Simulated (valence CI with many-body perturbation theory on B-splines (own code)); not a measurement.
Values are calculated unless marked as measured or tabulated.
Db⁷³⁺ in three bases

Method: configuration interaction combined with many-body perturbation theory (CI+MBPT): four valence electrons over a frozen Dirac-Fock core [Ar] 3d10, radial functions for each j: 9 s, 9 p, 8 d, 6 f, 3 g, 1 h, with the one-electron correlation potential Σ1, the two-electron term Σ2, the three-electron term Σ3, Breit, model QED; selected CI, second order for the rest, scaled by the run's own slope (own B-spline code, finite nucleus).

No measured spectrum was set against this ion. As an estimate, large intervals hold to a few tenths of a per cent, small ones and those within an open d or f shell to about a per cent.

The reference run has the lowest level (4s^2 4p1/2^2) J=0 and an ionisation energy of 6280.80 eV. Its largest variational space holds 20000 state functions.

Levels are named by their leading jj configuration (3d3/2^4 stands for four electrons in 3d with j = 3/2), which in mixed levels can hold well under half, so a name can repeat and another be missing.

Changed runs:
A. basis 6 s, 6 p, 5 d, 3 f, 1 g
B. basis 5 s, 5 p, 4 d, 2 f

Excitation energies of the reference run in cm⁻¹, and shifts in cm⁻¹:

```tsv
Level	Reference	A	B
(4s^2 4p1/2 4p3/2) J=1	5210480	-186	-655
(4s^2 4p1/2 4p3/2) J=2	5263430	-62	-181
(4s 4p1/2^2 4p3/2) J=2	6734640	-191	-594
(4s 4p1/2^2 4p3/2) J=1	6918520	-76	-67
(4s^2 4p1/2 4d3/2) J=2	7365650	-89	+59
(4s^2 4p1/2 4d3/2) J=1	7626840	+223	+1474
(4s^2 4p1/2 4d5/2) J=2	8498280	-57	+306
(4s^2 4p1/2 4d5/2) J=3	8515680	+80	+884
(4s 4p1/2^2 4d3/2) J=1	8906760	-150	+53
(4s 4p1/2^2 4d3/2) J=2	8962570	-18	+573
(4s 4p1/2^2 4d5/2) J=3	10004500	-134	+109
(4s 4p1/2^2 4d5/2) J=2	10111900	+132	+1215
Ionisation energy (eV)	6280.80	-0.06	-0.19
```

Run times: 3 timed runs behind this took 24 to 46 s of wall time each, on one thread of Arm Neoverse V1. The hosts were shared, so the times are rough.
